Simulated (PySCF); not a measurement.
Isomers of [C7H12P]+ (charge +1), mass 127.068 u with the commonest isotopes. Level of theory: PBE0-D3(BJ)/def2-SVP geometry optimisation, gas phase (PySCF 2.14.0). One conformer each, none proved a minimum here; rigid rotors.

Question: Order these by out-of-plane moment Σ m c² = (Ia + Ib − Ic)/2, largest first.
A. `C[C@H]1C=C[P@H+](C)C=C1`
B. `[CH2:1]=[CH:2][C:3]1=[CH:4][CH2:5][CH2:6][P@@H+:7]1[CH3:8]` (charge +1) with C1–C2–C3–C4 -177°, C3–C4–C5–C6 -11°, C4–C5–C6–P7 17°, C5–C6–P7–C8 104°, C2–C3–P7–C6 -172°
C. `[CH:1]#[C:2][CH2:3][P@H+:4]([CH3:5])[CH2:6][CH:7]=[CH2:8]` (charge +1) with C2–C3–P4–C5 63°, C3–P4–C6–C7 -51°, P4–C6–C7–C8 -100°
D. `[CH2:1]=[CH:2][P+:3]1([CH3:4])[CH2:5][CH:6]=[CH:7][CH2:8]1` (charge +1) with C1–C2–P3–C4 162°

Answer: D (77.44 u·Å²), C (55.59 u·Å²), B (31.17 u·Å²), A (27.16 u·Å²).

Question: Order these by rotational constant C, largest first.
A. `[CH:1]#[C:2][CH2:3][P@H+:4]([CH3:5])[CH2:6][CH:7]=[CH2:8]` (charge +1) with C2–C3–P4–C5 63°, C3–P4–C6–C7 -51°, P4–C6–C7–C8 -100°
B. `[CH2:1]=[CH:2][P+:3]1([CH3:4])[CH2:5][CH:6]=[CH:7][CH2:8]1` (charge +1) with C1–C2–P3–C4 162°
C. `C[C@H]1C=C[P@H+](C)C=C1`
D. `[CH2:1]=[CH:2][C:3]1=[CH:4][CH2:5][CH2:6][P@@H+:7]1[CH3:8]` (charge +1) with C1–C2–C3–C4 -177°, C3–C4–C5–C6 -11°, C4–C5–C6–P7 17°, C5–C6–P7–C8 104°, C2–C3–P7–C6 -172°

Answer: B (1276 MHz), D (1067 MHz), C (993.7 MHz), A (924.7 MHz).

Question: Order these by rotational constant A, smallest first.
A. `[CH:1]#[C:2][CH2:3][P@H+:4]([CH3:5])[CH2:6][CH:7]=[CH2:8]` (charge +1) with C2–C3–P4–C5 63°, C3–P4–C6–C7 -51°, P4–C6–C7–C8 -100°
B. `[CH2:1]=[CH:2][P+:3]1([CH3:4])[CH2:5][CH:6]=[CH:7][CH2:8]1` (charge +1) with C1–C2–P3–C4 162°
C. `C[C@H]1C=C[P@H+](C)C=C1`
D. `[CH2:1]=[CH:2][C:3]1=[CH:4][CH2:5][CH2:6][P@@H+:7]1[CH3:8]` (charge +1) with C1–C2–C3–C4 -177°, C3–C4–C5–C6 -11°, C4–C5–C6–P7 17°, C5–C6–P7–C8 104°, C2–C3–P7–C6 -172°

Answer: A (2133 MHz), B (2277 MHz), D (2417 MHz), C (3647 MHz).

```json
{"SMILES": "C#CC[P@H+](C)CC=C", "point group": "C1", "Ia (u·Å²)": "236.90", "Ib (u·Å²)": "420.80", "Ic (u·Å²)": "546.52", "κ": "-0.54", "μa (D)": "0.41", "μb (D)": "2.87", "μc (D)": "0.27"}
{"SMILES": "C=CC1=CCC[P@@H+]1C", "point group": "C1", "Ia (u·Å²)": "209.06", "Ib (u·Å²)": "326.91", "Ic (u·Å²)": "473.64", "κ": "-0.29", "μa (D)": "1.82", "μb (D)": "1.82", "μc (D)": "0.09"}
{"SMILES": "C[C@H]1C=C[P@H+](C)C=C1", "point group": "Cs", "Ia (u·Å²)": "138.57", "Ib (u·Å²)": "424.35", "Ic (u·Å²)": "508.59", "κ": "-0.85", "μa (D)": "2.08", "μb (D)": "0.00", "μc (D)": "0.06"}
{"SMILES": "C=C[P+]1(C)CC=CC1", "point group": "C1", "Ia (u·Å²)": "221.97", "Ib (u·Å²)": "328.87", "Ic (u·Å²)": "395.97", "κ": "-0.48", "μa (D)": "1.22", "μb (D)": "0.88", "μc (D)": "0.07"}
```

Run times: 4 timed runs behind this (PBE0-D3(BJ)/def2-SVP geometry optimisation; inputs of 20 atoms) took 1.7 to 3 min of wall time each, on one thread of various Arm Neoverse and Intel Xeon processors. The hosts were shared with other jobs, which can slow a run.
